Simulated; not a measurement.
Input (HSE06/def2-TZVPD):

Input:
```yaml
crystal:
  periodic: [false, false, false]
  atoms:
    - {symbol: F, position_ang: [-1.44582293, 1.03375648, -0.91363369]}
    - {symbol: C, position_ang: [-1.00411506, -0.01607050, -0.20790276]}
    - {symbol: F, position_ang: [-1.43375910, -1.13642610, -0.80414766]}
    - {symbol: F, position_ang: [-1.59246985, 0.04201910, 1.00835145]}
    - {symbol: C, position_ang: [0.49553657, -0.00279148, -0.10993266]}
    - {symbol: Cl, position_ang: [1.28166522, -1.44451023, 0.31773251]}
    - {symbol: Cl, position_ang: [1.26538995, 1.48327650, 0.17002524]}
basis:
  gaussian:
    orbitals: def2-TZVPD
hamiltonian:
  xc: {name: HSE06}
magnetization: {spin_polarized: true, initial_magnetization: 1}
output: {forces: true}
```

Output:

```
Functional definition: HSE06
integrals: 0.42 GiB planned
1555 factors; their error is unknown
integrals: 0.46 GiB planned
96 factors; integrals over basis functions are off by at most 1.4e-5 eV
mean field: 3.54 GiB planned
mean field evaluation 1: about -35251.7132 eV, gradient 2.9e1 eV
mean field evaluation 2: about -35248.9059 eV, gradient 4.1e1 eV
mean field evaluation 4: about -35254.5489 eV, gradient 2.4e0 eV
mean field evaluation 8: about -35254.5680 eV, gradient 9.3e-2 eV
mean field evaluation 16: about -35254.6477 eV, gradient 1.8e-4 eV
mean field -35254.64768205 eV, -1295.5844058569 hartree, gradient 5.5e-5 eV, S^2 0.755701; 0 other end points of the search recorded, 0 dependent functions left out
the calculation of the forces begins
reference -35254.64775700 eV, -1295.5844086112 hartree; 37, 36 occupied and 249, 250 virtual orbitals, 1555 factors
Total energy: -35254.64775700 eV, -1295.5844086112 hartree
Atom 0 at    -1.445823     1.033756    -0.913634 Å, force     0.160158    -0.346543     0.233000 eV/Å
Atom 1 at    -1.004115    -0.016071    -0.207903 Å, force    -0.377829    -0.001593     0.010057 eV/Å
Atom 2 at    -1.433759    -1.136426    -0.804148 Å, force     0.156175     0.369988     0.196851 eV/Å
Atom 3 at    -1.592470     0.042019     1.008351 Å, force     0.197195    -0.019716    -0.412529 eV/Å
Atom 4 at     0.495537    -0.002791    -0.109933 Å, force     0.196093     0.006917     0.115495 eV/Å
Atom 5 at     1.281665    -1.444510     0.317733 Å, force    -0.167704     0.320669    -0.087843 eV/Å
Atom 6 at     1.265390     1.483277     0.170025 Å, force    -0.164089    -0.329721    -0.055031 eV/Å
Dipole moment:     0.262073     0.002770     0.026034 e Å
```

It need not be the lowest isomer of its formula.
